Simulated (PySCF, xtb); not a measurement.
CH₄F₂GeO, SMILES [CH3][Ge]([OH])([F])[F].

GFN2-xTB (xtb 6.7.1) at its own geometry gives an orbital gap of 7.74 eV and a dipole moment of 3.26 D.

The structure is a stationary point at r2SCAN-D4/def2-SVP. This is a generated structure with no PubChem entry under its InChIKey; it may be hypothetical. Other conformers were not sampled.

Q: What does HF/def2-TZVP in PySCF give? (Estimate from the structure and the level; the computed values follow.)

A: gap 16.85 eV (levels -13.75 and 3.10 eV), dipole 2.05 D.
